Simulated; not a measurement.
# One elementary step

Start structure (C3H10AlCl, closed shell), relaxed at PBE0-D4/def2-TZVP:

```
15
angstrom
Al 0.4877 -0.7418 -0.5581
Cl 2.2268 -0.1984 -1.6469
C 0.7785 -1.4672 1.2214
C -1.1893 -0.6980 -1.5395
H 0.7793 1.7630 -0.0570
C -0.0546 2.0092 0.6069
H 1.1831 -2.4827 1.1540
H -0.1427 -1.5198 1.8078
H 1.5080 -0.8737 1.7790
H -1.2346 -1.5327 -2.2473
H -2.0609 -0.7764 -0.8841
H -1.2824 0.2190 -2.1277
H -0.6467 2.7937 0.1381
H -0.7032 1.1509 0.7968
H 0.3511 2.3550 1.5564
```

The step: C₂H₆AlCl ([CH3][Al]([CH3])[Cl]) + CH₄ → C₃H₉Al ([CH3][Al]([CH3])[CH3]) + HCl; bonds formed: Al1–C6, Cl2–H5; bonds broken: Al1–Cl2, H5–C6. Basis: def2-TZVPP and def2-QZVPP; cores frozen in the correlated methods. Extrapolation: Hartree–Fock as exp(−7.88 √X), correlation as X^−2.97. Energies below are by CCSD(T) at an estimated basis limit (MP2 extrapolated from triple and quadruple zeta, plus CCSD(T) − MP2 in triple zeta).

Question: What are the electronic barrier and the energy of the step, from the start structure to the end structure? (To be estimated.)

Answer: By the calculation: Barrier 197.8 kJ/mol; step energy 173.6 kJ/mol (uphill); reverse barrier, their difference, 24.3 kJ/mol. Barrier and step energy count from the start structure, the reverse barrier from the end structure.

The saddle point: One imaginary mode of 349i cm⁻¹.
```json
{"pair": "Al1–C6", "start (Å)": "3.04", "saddle (Å)": "2.03", "end (Å)": "1.97"}
{"pair": "Cl2–H5", "start (Å)": "2.91", "saddle (Å)": "1.38", "end (Å)": "1.28"}
{"pair": "Al1–Cl2", "start (Å)": "2.12", "saddle (Å)": "2.56", "end (Å)": "2.74"}
{"pair": "H5–C6", "start (Å)": "1.09", "saddle (Å)": "1.74", "end (Å)": "2.79"}
```

Zero-point energy (harmonic, PBE0-D4): ZPE is 311.1 kJ/mol at the start and 298.8 kJ/mol at the saddle, so the barrier goes from 197.8 to 185.6 kJ/mol.

The T1 diagnostic stays at or below 0.010. The start structure is not quite a true minimum (one mode of 47i cm⁻¹).

Labels in which every atom is bracketed show which atoms are joined, not bond orders.

For scale, one of the runs: CCSD(T)/def2-TZVPP, 317 basis functions, launched by `dft run in.yaml --threads 8 --pin off --events-out ev --progress --plain --max-ram 19148MiB`. Hardware: 8 CPU threads of an AMD EPYC 7B13, shared host. Wall time 2.3 min; peak host memory 12 GiB.
